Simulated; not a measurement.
Calculated with an electronic-structure code (gas phase, PBE0-D4/def2-TZVP geometries, no zero-point term in ΔE). CCSD(T)/CBS adds triple-zeta CCSD(T) − MP2 to the extrapolated MP2 energy (def2 sets, frozen cores). This one scheme is used for every species. DFT in def2-TZVPP. B3LYP here is the variant with VWN-RPA as its local correlation; programs differ in this. HSE06 is defined as in plane-wave codes. Triplets are unrestricted, without spin–orbit coupling. Elements past krypton have def2 core potentials. For Nb outer-core shells are correlated without core-valence functions, which leaves a few kJ/mol of doubt a bond. One conformer a species, not always the lowest.

`C[N]=[Nb]([F])([F])[F]` → `[CH2]` (triplet) + `[NH]=[Nb]([F])([F])[F]`  (formal loss of a carbene)

`C[N]=[Nb]([F])([F])[F]`:

```xyz
9

C    -1.249    1.016   -0.055
N    -0.148    0.120   -0.007
Nb    1.193   -0.971    0.052
F     2.724    0.065    0.347
F     1.252   -1.852   -1.598
F     0.868   -2.155    1.465
H    -1.756    0.951   -1.023
H    -0.912    2.047    0.088
H    -1.973    0.778    0.730
```

`[CH2]` (triplet):

Z-matrix (Å, degrees):
```
C
H 1 1.079
H 1 1.079 2 134.9
```

`[NH]=[Nb]([F])([F])[F]`:

Cartesian coordinates in Å:
```
N -0.913 0.078 -0.877
Nb 0.332 -0.028 0.320
F 1.563 1.330 -0.021
F -0.469 0.190 1.990
F 1.123 -1.710 0.166
H -1.637 0.140 -1.577
```

| level | ΔE (kcal/mol) | difference from CCSD(T)/CBS |
| --- | --- | --- |
| revPBE-D4 | 101.8 | -0.8 |
| BLYP-D4 | 102.0 | -0.6 |
| r2SCAN-D4 | 97.5 | -5.1 |
| B97M-V | 102.6 | 0.0 |
| PBE0-D4 | 102.5 | -0.1 |
| r2SCANh-D4 | 97.0 | -5.6 |
| r2SCAN0-D4 | 96.3 | -6.3 |
| HSE06-D4 | 102.7 | 0.1 |
| BHLYP-D4 | 98.6 | -4.0 |
| ωB97X-V | 104.7 | 2.1 |
| ωB97M-V | 102.2 | -0.4 |
| B2PLYP | 101.6 | -1.0 |
| PBE-QIDH | 102.5 | -0.1 |
| PBE | 103.7 | 1.1 |
| revPBE | 98.0 | -4.6 |
| BLYP | 99.4 | -3.2 |
| r2SCAN | 97.1 | -5.5 |
| PBE0 | 101.4 | -1.2 |
| B3LYP | 99.8 | -2.8 |
| r2SCANh | 96.6 | -6.0 |
| r2SCAN0 | 95.9 | -6.7 |
| HSE06 | 101.7 | -0.9 |
| BHLYP | 97.0 | -5.6 |
| CAM-B3LYP | 101.0 | -1.6 |
| LC-ωPBE | 99.3 | -3.3 |
| HF/def2-SVP | 70.7 | -31.9 |
| MP2/def2-SVP | 103.5 | 0.9 |
| CCSD/def2-SVP | 98.1 | -4.5 |
| CCSD(T)/def2-SVP | 100.1 | -2.5 |
| HF/def2-TZVPP | 67.5 | -35.1 |
| MP2/def2-TZVPP | 104.9 | 2.3 |
| SCS-MP2/def2-TZVPP | 104.9 | 2.3 |
| CCSD/def2-TZVPP | 97.2 | -5.4 |
| CCSD(T)/def2-TZVPP | 100.1 | -2.5 |
| HF/def2-QZVPP | 67.5 | -35.1 |
| MP2/def2-QZVPP | 106.4 | 3.8 |
| SCS-MP2/def2-QZVPP | 106.7 | 4.1 |
| HF/CBS(def2) | 67.5 | -35.1 |
| MP2/CBS(def2) | 107.5 | 4.9 |
| CCSD/CBS(def2) | 99.8 | -2.8 |
| CCSD(T)/CBS | 102.6 | 0 |

Largest T1 diagnostic among the species: 0.021, so the coupled-cluster value is less sure than usual.

In def2-TZVPP, CCSD(T) changes the Hartree–Fock value by +32.5 kcal/mol (the triples alone add +2.8 kcal/mol) and MP2 changes it by +37.4 kcal/mol. From r2SCAN to r2SCAN0 (25 % exact exchange), in def2-TZVPP and without D4, ΔE moves by −1.3 kcal/mol.

CCSD(T)/CBS has its own doubt, a few kJ/mol and more with outer-core shells, so smaller differences from it don't rank the levels.

Wall times of runs on species here (3 to 9 atoms): BLYP-D4/def2-TZVPP single point (3 runs), 0.45 to 6.5 s each on 2 to 4 threads; LC-wPBE/def2-TZVPP single point (3 runs), 0.55 to 7 s each on 2 to 4 threads; r2SCANh-D4/def2-TZVPP single point (3 runs), 0.81 to 10 s each on 2 to 4 threads; CCSD(T)/def2-QZVPP single point (2 runs), 5.5 to 17 s each on 2 threads, plus one NVIDIA H100 GPU for one of the runs; CCSD(T)/def2-SVP single point (3 runs), 0.46 to 31 s each on 2 to 4 threads; PBE0-D4/def2-TZVP vibrational analysis (2 runs), 1.9 s to 5.6 min each on 2 to 4 threads. They ran on AMD EPYC 7R13 or Intel Xeon at 2.5 GHz (where recorded). Some hosts and some GPUs were shared, and the program was a development build.
